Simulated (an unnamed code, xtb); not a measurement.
System: CdBr, net charge 0, doublet state. SMILES: [Br][Cd]

Atoms: Cd1, Br2. Bonds: Cd1-Br2.

Optimised bond lengths (Å) and angles (degrees) at several levels: GFN-FF with xtb; GFN1-xTB with xtb; GFN2-xTB with xtb; HF/def2-TZVP with the unnamed code; r2SCAN/def2-TZVP with the unnamed code; B3LYP-D3(BJ)/def2-TZVP with the unnamed code; MP2/def2-TZVP with the unnamed code.

```tsv
coordinate	GFN-FF	GFN1-xTB	GFN2-xTB	HF/def2-TZVP	r2SCAN/def2-TZVP	B3LYP-D3(BJ)/def2-TZVP	MP2/def2-TZVP
Cd1-Br2	2.410	2.719	2.647	2.529	2.501	2.549	___
```

Task: Some entries are withheld; supply them.

Result: 
- Cd1-Br2, MP2/def2-TZVP: 2.475
